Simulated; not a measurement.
Task: Isoelectronic series with 32 electrons, each ion in its NIST ground configuration. Calculated with a radial shooting solver on a logarithmic mesh with Libxc functionals: Dirac Kohn-Sham, LDA (Slater exchange, Perdew-Wang correlation), spin-unpolarised, spherical densities, finite nucleus; open shells fill j = l - 1/2 first; Fermi nuclear charge, rms radius of each element as measured or else 0.836 A^(1/3) + 0.57 fm. Total energies (hartree) and orbital eigenvalues (hartree) (* marks an orbital that is empty in some or all of the ions):

ion,configuration,E (hartree),4d3/2*,4p3/2*,4p1/2,4s1/2,3d5/2,3d3/2
Pm29+,[Ar] 3d10 4s2 4p2,-9588.7338,-35.04862,-39.03265,-40.32596,-42.74436,-72.74945,-73.69355
Dy34+,[Ar] 3d10 4s2 4p2,-11506.6031,-46.72434,-51.32439,-53.31295,-56.13544,-94.68190,-96.08548
Lu39+,[Ar] 3d10 4s2 4p2,-13628.0497,-60.04170,-65.26366,-68.20895,-71.45398,-119.3858,-121.4001
Os44+,[Ar] 3d10 4s2 4p2,-15964.0388,-75.01519,-80.86692,-85.10211,-88.79101,-146.8600,-149.6675
Rn54+,[Ar] 3d10 4s2 4p2,-21334.6098,-110.0039,-117.1454,-125.3365,-129.9845,-210.1215,-215.2042
Pa59+,[Ar] 3d10 4s2 4p2,-24405.2601,-130.0623,-137.8665,-148.9742,-154.1423,-245.9104,-252.5553
Cm64+,[Ar] 3d10 4s2 4p2,-27763.1360,-151.8628,-160.3435,-175.2184,-180.9283,-284.4726,-293.0228
Md69+,[Ar] 3d10 4s2 4p2,-31439.4796,-175.4325,-184.6046,-204.3296,-210.5969,-325.8072,-336.6558
Sg74+,[Ar] 3d10 4s2 4p2,-35473.4200,-200.8004,-210.6798,-236.6453,-243.4624,-369.9115,-383.5060

Estimate the row of Tl49+ ([Ar] 3d10 4s2 4p2).

Result: E (hartree) -18527.6779; 4d3/2* -91.66246; 4p3/2* -98.15350; 4p1/2 -104.1005; 4s1/2 -108.2569; 3d5/2 -177.1049; 3d3/2 -180.9224.

Run times: 10 timed runs behind this took 0.09 to 0.1 s of wall time each (median 0.09 s), on one thread (processor not recorded).
